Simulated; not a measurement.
Input (RI-MP2/def2-QZVPPD):
A basis named .json is the Basis Set Exchange file of that set.

Input:
```yaml
crystal:
  periodic: [false, false, false]
  atoms:
    - {symbol: C, position_ang: [-0.60931432, -0.07150314, -0.00816678]}
    - {symbol: C, position_ang: [0.60862331, -0.07740318, 0.00545438]}
    - {symbol: H, position_ang: [-1.68778849, -0.07517656, -0.02038983]}
    - {symbol: H, position_ang: [1.68701490, -0.09152508, 0.01735328]}
    - {symbol: H, position_ang: [0.00491965, 1.06013952, 0.01931092]}
basis:
  gaussian:
    orbitals: def2-QZVPPD.json
    fitting: {mean_field: def2-universal-jkfit, correlation: def2-QZVPPD-RIFIT.json}
magnetization: {spin_polarized: true, initial_magnetization: 1}
correlation: {method: mp2, electrons: outside_noble_gas}
```

Output:

```
Functional definition: HF
integrals: 0.15 GiB planned
204 factors; integrals over basis functions are off by at most 2.5e0 eV
509 factors; integrals over basis functions are off by at most 4.8e-1 eV
mean field: 0.50 GiB planned
mean field evaluation 1: about -2100.9226 eV, gradient 1.9e1 eV
mean field evaluation 2: about -2102.5458 eV, gradient 7.6e0 eV
mean field evaluation 4: about -2102.8699 eV, gradient 5.0e-1 eV
mean field evaluation 8: about -2100.7997 eV, gradient 9.5e0 eV
mean field evaluation 16: about -2101.8524 eV, gradient 1.6e-2 eV
mean field evaluation 32: about -2102.7329 eV, gradient 8.3e-1 eV
mean field -2102.87635086 eV, -77.2792805133 hartree, gradient 2.6e-6 eV, S^2 0.777125; 12 other end points of the search recorded, 0 dependent functions left out
2 core orbitals not correlated
reference -2102.87635086 eV, -77.2792805133 hartree; 6, 5 occupied and 217, 218 virtual orbitals, 509 factors
second order -9.26818042 eV of doubles, -0.00000000 eV of singles
Total energy: -2112.14453128 eV, -77.6198798617 hartree
```

This state (charge 0, doublet) is run at the relaxed geometry of the species with charge 1 and multiplicity 1.
